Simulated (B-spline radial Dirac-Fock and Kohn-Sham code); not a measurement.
# Auger decay of the 4d3/2 hole in Pa⁵⁺

System: Pa⁵⁺ in the configuration 1s2 2s2 2p6 3s2 3p6 3d10 4s2 4p6 4d10 4f14 5s2 5p6 5d10 6s2 6p6, inside a Watson sphere of charge -5 and radius 3 Å (a model of the Madelung potential; inside it an electron's potential energy is raised by 24.0 eV).

Method: a relativistic independent-particle model: LDA orbitals of the hole state, radiative multipoles to third order, Auger rates from the Coulomb interaction with a continuum orbital, Dirac-Fock energies. Computed with a B-spline atomic structure program. Kinetic energies are configuration averages from the vacuum level; the two-hole energies are estimated from single-hole states.

```
transition  kinetic energy (eV)  width (meV)  share (%)
   N4-N6O1                 1.84          726       11.8
   N4-N7O1                11.82         59.5        1.0
   N4-N6O2                67.77          671       10.9
   N4-N7O2                77.50          107        1.7
   N4-N6O3                119.9          837       13.6
   N4-N7O3                130.0         53.3        0.9
   N4-N6O4                221.2          819       13.3
   N4-N6O5                229.1          863       14.1
   N4-N7O4                230.9          880       14.3
   N4-N7O5                239.2         37.7        0.6
   N4-O1O4                279.0         78.7        1.3
   N4-N6P1                285.4          165        2.7
   N4-N6P2                308.9          129        2.1
   N4-N6P3                320.4          155        2.5
   N4-O2O4                345.9         53.4        0.9
   N4-O3O4                394.9          112        1.8
   N4-O4O4                494.8         71.4        1.2
   N4-O4O5                502.3          141        2.3
   N4-O4P3                590.9         22.1        0.4
```

Coster-Kronig rates are the weakest part of this model and often come out 1.5 to 2.5 times too large. Channels within a few eV of threshold rest on estimated energies and may be closed in reality. The listed channels hold 97 % of the non-radiative rate. Summed by principal shells, of 6.14 eV in all: NNO 82.3 %, NOO 8.9 %, NNP 7.8 %, NOP 1.0 %.
